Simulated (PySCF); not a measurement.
The aim was a calculation of C₈H₉, doublet, geometry from GFN2-xTB with TPSS/6-31G (PySCF).

PySCF was given this input:
```python
from pyscf import gto, scf, dft

mol = gto.Mole()
mol.atom = '''
    C     2.91742590   -0.17673223    0.31672927
    C     1.42943026   -0.08869902    0.16920062
    C     0.80206715   -0.24088714   -1.06956699
    C    -0.57238860   -0.14711991   -1.18853431
    C    -1.38289773    0.10145606   -0.08961078
    C    -2.87338756    0.18291683   -0.22275864
    C    -0.76540901    0.25573044    1.15673240
    C     0.58853417    0.15451996    1.22260028
    H     3.37915226   -0.51513385   -0.60763733
    H     3.17866171   -0.86730227    1.11669960
    H     3.32692235    0.80022219    0.57312665
    H     1.40921459   -0.43478628   -1.94365835
    H    -1.02814033   -0.27008641   -2.16142229
    H    -3.31720484    0.66572598    0.64450429
    H    -3.29692110   -0.81842769   -0.31004307
    H    -3.14799907    0.74228954   -1.11539295
    H    -1.36393282    0.45038901    2.03507240
'''
mol.basis = '6-31g'
mol.spin = 1
mol.verbose = 4
mol.build()

mf = dft.UKS(mol)
mf0 = mf
mf = mf0.density_fit(auxbasis='def2-universal-jkfit')
mf0.xc = 'tpss'
mf.kernel()
```

It wrote (shortened):

```
PySCF version 2.14.0

[INPUT] verbose = 4
[INPUT] num. atoms = 17
[INPUT] num. electrons = 57
[INPUT] charge = 0
[INPUT] spin (= nelec alpha-beta = 2S) = 1
[INPUT] symmetry False subgroup None
[INPUT] Mole.unit = angstrom
[INPUT] Symbol           X                Y                Z      unit          X                Y                Z       unit  Magmom
[...]
nuclear repulsion = 330.843992802741
number of shells = 58
number of NR pGTOs = 212
number of NR cGTOs = 90
basis = 6-31g
ecp = {}

******** <class 'pyscf.df.df_jk.DFUKS'> ********
method = DFUKS
initial guess = minao
damping factor = 0
level_shift factor = 0
DIIS = <class 'pyscf.scf.diis.CDIIS'>
diis_start_cycle = 1
diis_space = 8
diis_damp = 0
SCF conv_tol = 1e-09
SCF conv_tol_grad = None
SCF max_cycles = 50
direct_scf = False
number electrons alpha = 29  beta = 28
XC library pyscf.dft.libxc version 7.1.2
    S. Lehtola, C. Steigemann, M. J. T. Oliveira, and M. A. L. Marques,  SoftwareX 7, 1–5 (2018)
XC functionals = LDA,VWN
    P. A. M. Dirac,  Math. Proc. Cambridge Philos. Soc. 26, 376 (1930)
    F. Bloch,  Z. Phys. 57, 545 (1929)
    S. H. Vosko, L. Wilk, and M. Nusair,  Can. J. Phys. 58, 1200 (1980)
radial grids:
    Treutler-Ahlrichs [JCP 102, 346 (1995); DOI:10.1063/1.469408] (M4) radial grids

becke partition: Becke, JCP 88, 2547 (1988); DOI:10.1063/1.454033
pruning grids: <function nwchem_prune>
grids dens level: 3
symmetrized grids: False
atomic radii adjust function: <function treutler_atomic_radii_adjust>
small_rho_cutoff = 0
Set gradient conv threshold to 3.16228e-05
tot grids = 201216
init E= -308.14489878974

cycle= 1 E= -307.124937538616  delta_E= 1.02  |g|= 0.42  |ddm|= 2.98
cycle= 2 E= -307.044402942033  delta_E= 0.0805  |g|= 0.564  |ddm|= 1.29
cycle= 3 E= -307.223707020336  delta_E= -0.179  |g|= 0.0847  |ddm|= 0.797
cycle= 4 E= -307.227802233575  delta_E= -0.0041  |g|= 0.0285  |ddm|= 0.155
cycle= 5 E= -307.228229818808  delta_E= -0.000428  |g|= 0.0139  |ddm|= 0.0502
cycle= 6 E= -307.228338239309  delta_E= -0.000108  |g|= 0.00307  |ddm|= 0.0197
cycle= 7 E= -307.228342557969  delta_E= -4.32e-06  |g|= 0.00193  |ddm|= 0.0054
cycle= 8 E= -307.228344627483  delta_E= -2.07e-06  |g|= 0.000807  |ddm|= 0.00358
cycle= 9 E= -307.228344976916  delta_E= -3.49e-07  |g|= 0.000449  |ddm|= 0.00157
cycle= 10 E= -307.228345115569  delta_E= -1.39e-07  |g|= 6.94e-05  |ddm|= 0.000776
cycle= 11 E= -307.228345117311  delta_E= -1.74e-09  |g|= 6.13e-05  |ddm|= 0.000142
cycle= 12 E= -307.228345119405  delta_E= -2.09e-09  |g|= 1.71e-05  |ddm|= 8.28e-05
cycle= 13 E= -307.228345119558  delta_E= -1.53e-10  |g|= 7.05e-06  |ddm|= 2.55e-05
Extra cycle  E= -307.228345119469  delta_E= 8.91e-11  |g|= 1.46e-05  |ddm|= 2.75e-05
converged SCF energy = -307.228345119469  <S^2> = 0.75542618  2S+1 = 2.0054188
```

**Question.** Find the mistake and give the fix.

**Answer.** xc was set on the first object after density_fit() had made a second one. The run ends without an error, but with the wrong result: -307.22835 Eh against -310.18546 Eh for the correct input (2.96 Eh). Signs: functional in use LDA,VWN in place of tpss. Mend: set xc ahead of density_fit(), or leave density fitting out, as in the corrected input below, which gave the TPSS energy quoted.
```diff
 mf = dft.UKS(mol)
-mf0 = mf
-mf = mf0.density_fit(auxbasis='def2-universal-jkfit')
-mf0.xc = 'tpss'
+mf.xc = 'tpss'
 mf.kernel()
```
